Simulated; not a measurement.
Species: As II. Configuration: [Ar] 3d10 4p2 5p2 (not the ground configuration).

Calculated with a radial shooting solver on a logarithmic mesh with Libxc functionals: scalar-relativistic Kohn-Sham, PBE, spin-polarised, spherical densities, finite nucleus; open shells are filled with parallel spins first; Fermi nuclear charge, rms radius 4.0968 fm.

Energy parts (Ry):
| part | energy |
|---|---|
| total | -4517.53826 |
| kinetic | 4604.57530 |
| electron-nucleus | -10835.14146 |
| Hartree | 1878.92989 |
| exchange-correlation | -165.90199 |

Orbitals (lengths in bohr, moments of r in powers of bohr; r(max) is where P^2 peaks; r(90%) holds 90 % of the orbital's charge):
| orbital | occ. | eigenvalue (Ry) | <r^2> | r(90%) | r(max) |
|---|---|---|---|---|---|
| 1s up | 1 | -863.2276 | 0.002786 | 0.0813 | 0.02973 |
| 1s down | 1 | -863.2162 | 0.002786 | 0.0813 | 0.02973 |
| 2s up | 1 | -111.1056 | 0.04848 | 0.314 | 0.1701 |
| 2s down | 1 | -111.1009 | 0.04848 | 0.314 | 0.1701 |
| 2p up | 3 | -97.65385 | 0.03846 | 0.289 | 0.1363 |
| 2p down | 3 | -97.64419 | 0.03846 | 0.289 | 0.1363 |
| 3s up | 1 | -15.82146 | 0.4123 | 0.893 | 0.5217 |
| 3s down | 1 | -15.80451 | 0.4115 | 0.892 | 0.5217 |
| 3p up | 3 | -11.65918 | 0.4469 | 0.946 | 0.5210 |
| 3p down | 3 | -11.63891 | 0.4452 | 0.944 | 0.5210 |
| 3d up | 5 | -4.81262 | 0.5698 | 1.13 | 0.4768 |
| 3d down | 5 | -4.78129 | 0.5579 | 1.11 | 0.4764 |
| 4p up | 2 | -1.74450 | 4.628 | 2.98 | 1.748 |
| 4p down | 0 | -1.52285 | 4.526 | 2.96 | 1.730 |
| 5p up | 2 | -0.50430 | 27.96 | 7.09 | 4.706 |

The highest occupied level is 5p up at -6.861 eV. The configuration is held as typed, so some empty levels lie below it. The density falls to 0.001 e/bohr^3 at r = 5.80 bohr. The spin density at the nucleus is -0.2474 e/bohr^3 (1s -0.2645, 2s 0.1173, 3s -0.1001). Spin moment in Bohr magnetons: 4. The electron density at the nucleus is 3.596e+04 e/bohr^3 (large components only). Summed over all electrons, <r^2> = 74.64 bohr^2, which gives a Langevin (diamagnetic) susceptibility term of -59.1 x 10^-6 cm^3/mol.

Timing: the run behind this took 0.26 s of wall time on one thread (processor not recorded).
